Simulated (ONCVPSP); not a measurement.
## neptunium ONCV: all-electron and pseudo phase curves

Np, optimised norm-conserving Vanderbilt (ONCV), made with ONCVPSP 4.0.1 (PBE, scalar-relativistic). Core [Xe] 4f14 5d10, reference 5f4 6s2 6p6 6d1 7s1 7p1. Waves: 6s+7s: rc 2.50 bohr, ncon 3, nbas 6, qcut 5.4 1/bohr, 2 projectors; 6p+7p: rc 3.15 bohr, ncon 3, nbas 7, qcut 3.5 1/bohr, 2 projectors; 6d: rc 3.60 bohr, ncon 4, nbas 8, qcut 5.1 1/bohr, 1 projector; 5f: rc 1.40 bohr, ncon 4, nbas 9, qcut 10.3 1/bohr, 2 projectors, debl 2 Ha. Local part: polynomial inside 0.90 bohr (lpopt 5, dvloc0 0 Ha). Core correction: Teter function, fcfact 4.5, rcfact 1.3.

The phase is arctan(r·R′/R) of the radial function R(r), unwrapped; energies in Ha, scanned from -3 to 5 Ha. A pole is an energy at which the radial function vanishes at the test radius. The pseudo phase is shifted by a multiple of π to meet the all-electron one at the reference energy, and phase errors are pseudo minus all-electron; the curves can meet again beyond the range given. Levels narrower than the energy grid can be missing from the lists of poles.

| channel | radius (bohr) | reference energy (Ha) | poles, all-electron | poles, pseudo | unbroken range about the reference energy with phases within 0.05 rad | phase error 1 Ha above the reference energy (rad) |
| --- | --- | --- | --- | --- | --- | --- |
| s | 2.54 | -0.19 | -1.77, 2.46 | -1.77, 1.93, 2.90 | below 1.9 | -0.005 |
| p | 3.20 | -0.07 | -0.87, 1.62 | -0.87, 1.58, 3.91 | below 2.3 | -0.002 |
| d | 3.66 | -0.12 | 0.08, 1.92, 4.82 | 0.08, 1.74, 3.97 | below 0.5 | -0.133 |
| f | 1.42 | -0.21 | 1.54 | 1.54 | the whole range | +0.000 |

Note: ghosts flagged at negative energy: s at -486.9 eV, p at -216.1 eV, d at -118.7 eV; GHOST(+) flagged for s at 59.5 eV. A true bound ghost makes a file unfit for plane-wave use.

Phases in the p channel:

| E (Ha) | all-electron | pseudo |
| --- | --- | --- |
| -2.98 | 1.411 | 1.411 |
| -2.76 | 1.403 | 1.403 |
| -2.54 | 1.392 | 1.392 |
| -2.32 | 1.380 | 1.380 |
| -2.10 | 1.364 | 1.364 |
| -1.88 | 1.343 | 1.343 |
| -1.66 | 1.312 | 1.312 |
| -1.44 | 1.261 | 1.261 |
| -1.22 | 1.131 | 1.131 |
| -1.00 | -0.663 | -0.663 |
| -0.78 | -1.686 | -1.686 |
| -0.56 | -1.831 | -1.831 |
| -0.34 | -1.964 | -1.964 |
| -0.12 | -2.192 | -2.192 |
| 0.10 | -2.771 | -2.771 |
| 0.32 | -3.784 | -3.785 |
| 0.54 | -4.276 | -4.277 |
| 0.76 | -4.469 | -4.471 |
| 0.98 | -4.569 | -4.571 |
| 1.20 | -4.632 | -4.635 |
| 1.42 | -4.678 | -4.682 |
| 1.64 | -4.716 | -4.722 |
| 1.86 | -4.752 | -4.762 |
| 2.08 | -4.789 | -4.808 |
| 2.30 | -4.833 | -4.874 |
| 2.52 | -4.896 | -5.004 |
| 2.74 | -5.006 | -5.510 |
| 2.96 | -5.279 | -7.228 |
| 3.18 | -6.319 | -7.622 |
| 3.40 | -7.307 | -7.737 |
| 3.62 | -7.564 | -7.798 |
| 3.84 | -7.667 | -7.842 |
| 4.06 | -7.724 | -7.883 |
| 4.28 | -7.761 | -7.930 |
| 4.50 | -7.787 | -8.003 |
| 4.72 | -7.808 | -8.173 |
| 4.94 | -7.826 | -9.133 |

The phases are scanned on a grid, which can step over a narrow ghost, so a range of agreement may be shorter than given.

The ONCVPSP run behind this took 5.5 s (wall time) on one thread (processor not recorded).
